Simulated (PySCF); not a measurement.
A PySCF script (with the pyscf-properties extension) for the NMR shieldings of C6H12BNO, on a GFN2-xTB geometry:

```python
import basis_set_exchange as bse
import numpy as np
from pyscf import gto, dft
from pyscf.prop import nmr

atoms = """
C    -1.990480   -2.852695    0.893510
C    -0.655860   -2.130885    0.756812
C    -0.850371   -0.633387    0.527726
C     0.484716    0.109144    0.418642
C     0.272997    1.604428    0.090853
C    -0.610184    2.258853    1.022134
N    -1.318873    2.791951    1.743088
B     0.971304    0.093651    2.831280
O     1.314326   -0.021281    1.555664
H    -1.833214   -3.912616    1.077254
H    -2.579078   -2.745877   -0.015241
H    -2.561918   -2.441976    1.722665
H    -0.093375   -2.555770   -0.078541
H    -0.066075   -2.278219    1.663948
H    -1.433691   -0.211339    1.347417
H    -1.407835   -0.473667   -0.398375
H     1.067673   -0.327879   -0.407135
H    -0.150901    1.701448   -0.912369
H     1.240543    2.115110    0.115145
H    -0.120236    0.312313    3.216552
H     1.865346   -0.044185    3.578112
"""
names = dict.fromkeys(["C", "N", "B", "O", "H"], "pcSseg-1")
basis = {el: gto.basis.parse(bse.get_basis(n, elements=[el], fmt="nwchem")) for el, n in names.items()}
mol = gto.M(atom=atoms, basis=basis, charge=0, verbose=0)
mf = dft.RKS(mol, xc="PBE0")
mf.grids.level = 2
mf.grids.alignment = dft.numint.BLKSIZE   # the property module wants whole blocks of grid points
mf.conv_tol = 1e-9
mf.kernel()

calc = nmr.RKS(mf)   # GIAO
C = mf.mo_coeff
Co = C[:, mf.mo_occ > 0]
resp = mf.gen_response(singlet=True, hermi=2)
def vind(x):   # induced exchange potential for any number of trial vectors
    d = np.einsum("pi,xij,qj->xpq", C, 2 * x.reshape(-1, C.shape[1], Co.shape[1]), Co, optimize=True)
    return np.einsum("xpq,pi,qj->xij", resp(d - d.transpose(0, 2, 1)), C, Co, optimize=True).ravel()
mo1, _ = nmr.rhf.solve_mo1(calc, with_cphf=vind)
sigma = calc.kernel(mo1)
for i, s in enumerate(sigma):   # ppm
    print("%2d %-2s %9.2f" % (i, mol.atom_pure_symbol(i), np.trace(s) / 3))
```

Question: What are the results?

Answer: 
```
 0 C     170.71
 1 C     163.40
 2 C     148.40
 3 C     109.89
 4 C     158.60
 5 C      65.33
 6 N     -41.20
 7 B      55.53
 8 O     103.40
 9 H      30.37
10 H      30.73
11 H      30.73
12 H      30.42
13 H      30.20
14 H      29.13
15 H      30.48
16 H      27.30
17 H      29.31
18 H      28.87
19 H      25.96
20 H      26.56
```

These numbers come from an equivalent density-fitted implementation of the same equations, which agrees with the script to about 0.01 ppm for H and up to a few tenths of a ppm for heavy atoms, so last digits may differ.

Size and cost of the density-fitted run: 213 basis functions, 48 s wall time on 1 thread of an Arm Neoverse V1, shared host; peak memory 0.96 GiB.
